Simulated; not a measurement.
Compare A (`NC[Se][SiH3]`) with its isomer B (`C[SiH](N)[SeH]`).

Calculated with an electronic-structure code (gas phase, PBE0-D4/def2-TZVP geometries, no zero-point term in ΔE). CCSD(T)/CBS is the MP2 limit (def2-TZVPP, def2-QZVPP) plus CCSD(T) − MP2 in def2-TZVPP, frozen cores. DFT in def2-TZVPP. B3LYP here is the variant with VWN-RPA as its local correlation; programs differ in this. For Se outer-core shells are correlated without core-valence functions, which leaves a few kJ/mol of doubt a bond. Scalar relativity is left out up to krypton. Each species was taken in one conformer, which may not be the lowest.

A:

Z-matrix (Å, degrees):
```
C
Se 1 1.970
N 1 1.439 2 110.0
H 1 1.090 2 107.5 3 118.8
H 1 1.096 2 104.9 3 -125.6
Si 2 2.278 1 93.6 3 -41.3
H 3 1.012 1 111.5 2 -69.3
H 3 1.013 1 111.6 2 168.7
H 6 1.482 2 114.0 1 77.8
H 6 1.484 2 110.3 1 -47.0
H 6 1.488 2 104.2 1 -164.5
```

B:

```xyz
11

C    -0.4983    0.8856    1.1115
Si   -0.1341   -0.3208   -0.2573
N     1.4409   -0.9391   -0.0058
Se   -0.0703    0.6388   -2.3347
H     0.2390    1.6912    1.1242
H    -0.4877    0.3856    2.0848
H    -1.4865    1.3288    0.9719
H    -1.2311   -1.3293   -0.3280
H     1.8187   -1.0347    0.9220
H     1.8692   -1.5732   -0.6591
H    -1.4596    0.2672   -2.6295
```

Task: Which isomer does CCSD(T)/CBS put lower? Give the gap. (Best estimate.)

Result: Computed: B, by 179.7 kJ/mol.

Task: Give E(B) − E(A) in kJ/mol with MP2/def2-TZVPP, ωB97M-V, r2SCAN-D4, B3LYP-D4, PBE-D4, CCSD(T)/def2-TZVPP, CCSD/def2-TZVPP. (Estimate.)

Result: The calculation gave: MP2/def2-TZVPP -179.2, ωB97M-V -179.7, r2SCAN-D4 -181.2, B3LYP-D4 -174.9, PBE-D4 -166.6, CCSD(T)/def2-TZVPP -174.0, CCSD/def2-TZVPP -176.8. None reverses the order clearly.

Largest T1 diagnostic: 0.010.

In def2-TZVPP, CCSD(T) changes the Hartree–Fock value by +8.9 kJ/mol (the triples alone add +2.8 kJ/mol) and MP2 changes it by +3.8 kJ/mol. From PBE to PBE0 (25 % exact exchange), in def2-TZVPP and without D4, E(B) − E(A) moves by −6.7 kJ/mol.

Wall times of runs on species here (11 atoms): PBE-D4/def2-TZVPP single point (2 runs), 2.3 to 2.8 s each; r2SCAN-D4/def2-TZVPP single point (2 runs), 4.3 to 6 s each; B97M-V/def2-TZVPP single point, 11 s; wB97M-V/def2-TZVPP single point (2 runs), 11 to 13 s each; PBE0-D4/def2-TZVP relaxation (2 runs), 32 to 35 s each; CCSD(T)/def2-TZVPP single point (2 runs), 2.7 to 3.2 min each. They ran on 4 threads of Arm Neoverse V2. The hosts were shared with other jobs. The program was a development build.
